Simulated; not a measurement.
All-electron atom: neutral hassium in [Rn] 5f14 6d5.5 7s2 7p0.5 (fractional occupations, a model configuration). Calculated with a radial shooting solver on a logarithmic mesh with Libxc functionals: scalar-relativistic Kohn-Sham, XLYP, spin-polarised, spherical densities, finite nucleus; open shells are filled with parallel spins first (spin-orbit coupling, left out, can overturn this in heavy ions); Fermi nuclear charge, rms radius 5.97 fm (estimated from 0.836 A^(1/3) + 0.57 fm).

Local quantities along the radius. ELF = 1/(1 + alpha^2) is the electron localisation function; alpha = (tau - tau_W)/tau_unif compares the Pauli kinetic energy density with that of the uniform gas (summed over spins); 4 pi r^2 rho is in e/bohr; r v_xc is r times the local exchange-correlation potential of spin up (hartree bohr). tau is taken from the large components.

r (bohr),ELF,alpha,4 pi r^2 rho,r v_xc
0.001256,1.000,0.02225,68.40,-0.2328
0.001757,0.999,0.03087,92.92,-0.2737
0.002439,0.998,0.04580,119.8,-0.3206
0.003386,0.994,0.07486,145.5,-0.3718
0.004738,0.981,0.1405,163.5,-0.4239
0.006577,0.918,0.2979,166.0,-0.4676
0.009203,0.672,0.6981,153.2,-0.4997
0.01278,0.369,1.307,141.4,-0.5253
0.01774,0.394,1.240,156.5,-0.5950
0.02482,0.668,0.7045,201.4,-0.7542
0.03445,0.743,0.5887,223.1,-0.8701
0.04821,0.472,1.058,189.9,-0.8927
0.06692,0.394,1.240,183.7,-0.9670
0.0929,0.683,0.6816,221.3,-1.207
0.13,0.496,1.008,176.5,-1.214
0.1805,0.415,1.187,152.9,-1.276
0.2525,0.706,0.6446,162.3,-1.522
0.3506,0.360,1.333,84.67,-1.307
0.4866,0.527,0.9477,67.31,-1.407
0.681,0.593,0.8278,54.71,-1.472
0.9453,0.457,1.090,29.09,-1.329
1.323,0.515,0.9710,14.52,-1.256
1.836,0.444,1.118,6.467,-1.138
2.549,0.450,1.106,2.849,-0.9849
3.567,0.368,1.310,0.9819,-0.7711
4.952,0.128,2.605,0.2349,-0.5755
6.929,0.044,4.677,0.04359,-0.3957
9.619,0.015,8.159,0.007016,-0.3331
13.35,0.001,31.72,0.0005506,-0.1698

On this mesh the ELF has minima near r = 0.015, 0.057, 0.15, 0.41, 0.95 bohr, which separate the shells, and maxima near 0.029 (0.74), 0.093 (0.68), 0.25 (0.71), 0.58 (0.65), 1.3 (0.51), 2.5 (0.45).

The run behind this took 0.39 s on one thread (processor not recorded).
